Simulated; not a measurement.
Input (B97M-V/def2-TZVPD):

Input:
```yaml
crystal:
  periodic: [false, false, false]
  atoms:
    - {symbol: B, position_ang: [-0.00000000, -0.00000000, -0.58802649]}
    - {symbol: N, position_ang: [0.00000000, 0.00000000, 0.67320422]}
    - {symbol: H, position_ang: [-0.00000000, -0.00000000, -1.77229711]}
basis:
  gaussian:
    orbitals: def2-TZVPD
hamiltonian:
  xc: {name: B97M-V}
total_charge: -1
output: {forces: true}
```

End of the output:

```
integrals: 0.01 GiB planned
395 factors; their error is unknown
mean field: 0.18 GiB planned
mean field evaluation 1: about -2182.3431 eV, gradient 1.4e1 eV
mean field evaluation 2: about -2180.2341 eV, gradient 3.2e1 eV
mean field evaluation 4: about -2182.9477 eV, gradient 9.5e-1 eV
mean field evaluation 8: about -2182.9484 eV, gradient 2.4e-2 eV
mean field -2182.94837092 eV, -80.2218729757 hartree, gradient 3.4e-5 eV, S^2 0.000000; 0 other end points of the search recorded, 0 dependent functions left out
the calculation of the forces begins
reference -2182.94843285 eV, -80.2218752517 hartree; 7, 7 occupied and 76, 76 virtual orbitals, 395 factors
Total energy: -2182.94843285 eV, -80.2218752517 hartree
Atom 0 at    -0.000000    -0.000000    -0.588026 Å, force    -0.000000    -0.000000     0.001628 eV/Å
Atom 1 at     0.000000     0.000000     0.673204 Å, force     0.000000     0.000000     0.072870 eV/Å
Atom 2 at    -0.000000    -0.000000    -1.772297 Å, force     0.000000    -0.000000    -0.074498 eV/Å
Dipole moment:    -0.000000    -0.000000    -0.477088 e Å
```
